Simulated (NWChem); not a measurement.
System: AlH$_{3}$SOF$_{2}$; SMILES of its parts S.[OH][Al]([F])[F]

The following NWChem deck was run.

```
start job
memory heap 200 mb stack 900 mb global 1100 mb
geometry units angstroms noautoz
  Al     0.020723    -0.621478    -0.078861
  F      1.246245    -1.246580     0.859963
  F     -1.510534    -0.699861     0.584553
  O      0.177270    -0.604618    -1.780993
  H      0.462514    -1.349497    -2.311231
  S      0.222662     1.854112     0.059227
  H      0.050071     1.858258    -1.284496
  H     -1.098424     1.987686     0.318997
end
basis spherical
  * library def2-svp
end
dft
  xc xpbe96 cpbe96
  iterations 150
  mulliken
end
task dft energy
```

Output (shortened):

```
             Northwest Computational Chemistry Package (NWChem) 7.3.0
             --------------------------------------------------------

 C1  symmetry detected

                             Geometry "geometry" -> ""
                             -------------------------

 Output coordinates in angstroms (scale by  1.889725989 to convert to a.u.)

  No.       Tag          Charge          X              Y              Z
 ---- ---------------- ---------- -------------- -------------- --------------
    1 Al                  13.0000     0.01320640    -0.65031777    -0.03766088
    2 F                    9.0000    -0.07598814    -1.33149138     1.47960443
    3 F                    9.0000    -1.37797293    -0.74828495    -0.95746115
    4 O                    8.0000     1.52035018    -0.55072797    -0.83806333
    5 H                    1.0000     2.14702307    -1.27091385    -0.91535886
    6 S                   16.0000    -0.08205902     1.81361048     0.29154358
    7 H                    1.0000     0.94562420     1.88560998    -0.58827437
    8 H                    1.0000    -1.02853815     1.94547786    -0.66625543

 Effective nuclear repulsion energy (a.u.)     299.5607227289

  pbe96 is a nonlocal functional; adding pw91lda local functional.

                                 NWChem DFT Module
                                 -----------------

 Summary of "ao basis" -> "ao basis" (spherical)
 ------------------------------------------------------------------------------
       Tag                 Description            Shells   Functions and Types
 ---------------- ------------------------------  ------  ---------------------
 Al                         def2-svp                 8       18   4s3p1d
 F                          def2-svp                 6       14   3s2p1d
 O                          def2-svp                 6       14   3s2p1d
 H                          def2-svp                 3        5   2s1p
 S                          def2-svp                 8       18   4s3p1d

            General Information
            -------------------
          SCF calculation type: DFT
          Wavefunction type:  closed shell.
          No. of atoms     :     8
          No. of electrons :    58
           Alpha electrons :    29
            Beta electrons :    29
          Charge           :     0
          Spin multiplicity:     1
          Use of symmetry is: off; symmetry adaption is: off
          Maximum number of iterations: 150
          AO basis - number of functions:    93
                     number of shells:    43
          Convergence on energy requested:  1.00D-06
          Convergence on density requested:  1.00D-05
          Convergence on gradient requested:  5.00D-04

              XC Information
              --------------
          PerdewBurkeErnzerhof Exchange Functional  1.000
            Perdew 1991 LDA Correlation Functional  1.000 local
           PerdewBurkeErnz. Correlation Functional  1.000 non-local

             Grid Information
             ----------------
          Grid used for XC integration:  medium
          Radial quadrature: Mura-Knowles
          Angular quadrature: Lebedev.
          Tag              B.-S. Rad. Rad. Pts. Rad. Cut. Ang. Pts.
          ---              ---------- --------- --------- ---------
          Al                  1.25       88           9.0       590
          F                   0.50       49          11.0       434
          O                   0.60       49          10.0       434
          H                   0.35       45          11.0       434
          S                   1.00       88          11.0       590
          Grid pruning is: on
          Number of quadrature shells:   458
          Spatial weights used:  Erf1

      Superposition of Atomic Density Guess
      -------------------------------------

 Sum of atomic energies:        -913.91274929

      Non-variational initial energy
      ------------------------------

 Total energy =    -914.622423
 1-e energy   =   -1865.105862
 2-e energy   =     650.922717
 HOMO         =      -0.383109
 LUMO         =      -0.008176

     ---------------------------------------------
      Total Density - Mulliken Population Analysis
     ---------------------------------------------

    Atom       Charge   Shell Charges
 -----------   ------   -------------------------------------------------------
    1 Al  13    11.48   2.00  1.99  0.52  0.05  5.93  0.49  0.22  0.28
    2 F    9     9.68   1.99  1.15  0.79  3.57  2.18  0.00
    3 F    9     9.68   1.99  1.15  0.79  3.57  2.18  0.00
    4 O    8     8.89   1.99  1.11  0.64  3.15  2.00  0.00
    5 H    1     0.65   0.52  0.07  0.06
    6 S   16    16.06   2.00  1.99  1.17  0.62  5.94  1.70  2.61  0.03
    7 H    1     0.78   0.57  0.19  0.03
    8 H    1     0.78   0.57  0.19  0.03

   convergence    iter        energy       DeltaE   RMS-Dens  Diis-err
 ---------------- ----- ----------------- --------- --------- ---------
 d= 0,ls=0.0,diis     1   -916.3749066137 -1.22D+03  2.55D-02  1.56D+00
 d= 0,ls=0.0,diis     2   -915.9983836299  3.77D-01  1.59D-02  6.01D+00
 d= 0,ls=0.0,diis     3   -916.5470936256 -5.49D-01  1.61D-03  2.55D-02
 d= 0,ls=0.0,diis     4   -916.5492107064 -2.12D-03  7.11D-04  6.43D-03
 d= 0,ls=0.0,diis     5   -916.5499305235 -7.20D-04  2.58D-04  1.87D-03
  Resetting Diis
 d= 0,ls=0.0,diis     6   -916.5500917167 -1.61D-04  6.33D-05  6.68D-05
 d= 0,ls=0.0,diis     7   -916.5500993151 -7.60D-06  3.14D-05  2.44D-06
 d= 0,ls=0.0,diis     8   -916.5500990168  2.98D-07  1.82D-05  5.13D-06
 d= 0,ls=0.0,diis     9   -916.5500996173 -6.00D-07  3.04D-06  2.27D-07

         Total DFT energy =     -916.550099617262
      One electron energy =    -1869.527456527370
           Coulomb energy =      727.946852801092
    Exchange-Corr. energy =      -74.530218619898
 Nuclear repulsion energy =      299.560722728914

 Numeric. integr. density =       57.999984385236

                       DFT Final Molecular Orbital Analysis
                       ------------------------------------

 Vector   27  Occ=2.000000D+00  E=-2.931617D-01
              MO Center= -6.5D-01,  3.7D-01, -2.6D-01, r^2= 3.8D+00
   Bfn.  Coefficient  Atom+Function         Bfn.  Coefficient  Atom+Function
  ----- ------------  ---------------      ----- ------------  ---------------
    37      0.451418  3 F  py                77     -0.431061  6 S  py
    40     -0.313745  3 F  py                74     -0.314419  6 S  py
    71     -0.176721  6 S  py                23      0.148025  2 F  py
    78     -0.113981  6 S  pz                26     -0.091997  2 F  py
    38      0.089104  3 F  pz                12     -0.086133  1 Al py

 Vector   28  Occ=2.000000D+00  E=-2.710699D-01
              MO Center=  1.3D+00, -5.7D-01, -6.1D-01, r^2= 1.8D+00
   Bfn.  Coefficient  Atom+Function         Bfn.  Coefficient  Atom+Function
  ----- ------------  ---------------      ----- ------------  ---------------
    51      0.429911  4 O  py                54      0.311683  4 O  py
    50      0.273937  4 O  px                52     -0.226160  4 O  pz
    53      0.196016  4 O  px                22     -0.172058  2 F  px
    55     -0.160203  4 O  pz                49      0.138298  4 O  s
    24      0.126662  2 F  pz                25      0.116772  2 F  px

 Vector   29  Occ=2.000000D+00  E=-2.481641D-01
              MO Center=  1.3D+00, -5.8D-01, -7.3D-01, r^2= 1.5D+00
   Bfn.  Coefficient  Atom+Function         Bfn.  Coefficient  Atom+Function
  ----- ------------  ---------------      ----- ------------  ---------------
    52      0.519591  4 O  pz                55      0.394445  4 O  pz
    50      0.235907  4 O  px                53      0.180135  4 O  px
    51      0.139537  4 O  py                22      0.134247  2 F  px
    36     -0.122070  3 F  px                54      0.107983  4 O  py
    25     -0.102302  2 F  px                13      0.089213  1 Al pz

 Vector   30  Occ=0.000000D+00  E=-4.715821D-02
              MO Center= -1.9D-01,  1.8D+00, -1.1D-01, r^2= 2.7D+00
   Bfn.  Coefficient  Atom+Function         Bfn.  Coefficient  Atom+Function
  ----- ------------  ---------------      ----- ------------  ---------------
    76      0.897702  6 S  px                90      0.839475  8 H  s
    85     -0.653441  7 H  s                 89      0.361485  8 H  s
    84     -0.308825  7 H  s                 73      0.303607  6 S  px
    70      0.174603  6 S  px                82     -0.165150  6 S  d  1
    11      0.163708  1 Al px                69     -0.134119  6 S  s

 Vector   31  Occ=0.000000D+00  E=-3.142537D-02
              MO Center=  1.5D-01,  1.4D+00, -4.5D-01, r^2= 4.7D+00
   Bfn.  Coefficient  Atom+Function         Bfn.  Coefficient  Atom+Function
  ----- ------------  ---------------      ----- ------------  ---------------
    69      0.914834  6 S  s                 85     -0.863975  7 H  s
    90     -0.691776  8 H  s                 78     -0.683493  6 S  pz
     4     -0.554204  1 Al s                 68      0.346514  6 S  s
    84     -0.255871  7 H  s                 67     -0.217097  6 S  s
    75     -0.216349  6 S  pz                49      0.197671  4 O  s

 Vector   32  Occ=0.000000D+00  E= 2.343724D-04
              MO Center=  4.2D-01, -5.7D-01, -2.6D-01, r^2= 5.6D+00
   Bfn.  Coefficient  Atom+Function         Bfn.  Coefficient  Atom+Function
  ----- ------------  ---------------      ----- ------------  ---------------
     4      0.816321  1 Al s                 49     -0.447989  4 O  s
    85     -0.370897  7 H  s                 62      0.367622  5 H  s
    69      0.366484  6 S  s                 90     -0.361002  8 H  s
    78     -0.339342  6 S  pz                77      0.294810  6 S  py
     3      0.278904  1 Al s                  2      0.229473  1 Al s

     ---------------------------------------------
      Total Density - Mulliken Population Analysis
     ---------------------------------------------

[...]
```

Level: PBE/def2-SVP. Coordinates come from a PBE0/def2-SVP optimisation.
